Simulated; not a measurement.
Q: Species: U2+. Configuration: [Rn] 5f3 7p1 (not the ground configuration). Method: Dirac Kohn-Sham, PBE, spin-unpolarised, spherical densities, point nucleus; open shells fill j = l - 1/2 first; computed with a radial shooting solver on a logarithmic mesh with Libxc functionals.

Spin-orbit splittings of the eigenvalues, e(l+1/2) - e(l-1/2), with zeta = 2 splitting/(2l+1) and mean radii in bohr:

shell  occ.  splitting (eV)  zeta (eV)  <r> j=l-1/2  <r> j=l+1/2
2p        6            3830       2553      0.04576      0.05599
3p        6           882.5      588.3       0.1382       0.1566
3d       10           178.9      71.57       0.1351       0.1405
4p        6           230.0      153.4       0.3183       0.3548
4d       10           42.28      16.91       0.3517       0.3626
4f       14               ?          ?       0.3521       0.3575
5p        6           54.33      36.22       0.6951       0.7743
5d       10           8.043      3.217       0.8687       0.8969
5f        3          0.8579     0.2451        1.420        1.458
6p        6           9.054      6.036        1.639        1.859
7p        1           1.366     0.9107        4.076        4.507

Estimate the 4f splitting.

A: 11.01 eV (zeta = 3.146 eV).

Run time: the run behind this needed 0.32 s on one thread (processor not recorded).
